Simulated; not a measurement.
F V, configuration [He] 2s2 2p1. All-electron calculation, scalar-relativistic Kohn-Sham, OLYP, spin-polarised, spherical densities, finite nucleus; open shells are filled with parallel spins first; Fermi nuclear charge, rms radius 2.8976 fm. Program: a radial shooting solver on a logarithmic mesh with Libxc functionals.

X-ray form factor f0, the Fourier transform of the density (f0(0) = 5):

| sin(theta)/lambda (1/angstrom) | f0 (electrons) |
|---|---|
| 0.05 | 4.955 |
| 0.1 | 4.824 |
| 0.15 | 4.618 |
| 0.2 | 4.355 |
| 0.25 | 4.054 |
| 0.3 | 3.736 |
| 0.4 | 3.114 |
| 0.5 | 2.585 |
| 0.6 | 2.184 |
| 0.8 | 1.707 |
| 1 | 1.480 |
| 1.25 | 1.304 |
| 1.5 | 1.145 |
| 2 | 0.835 |

Time and hardware: the calculation behind this took 0.09 s on one thread (processor not recorded).
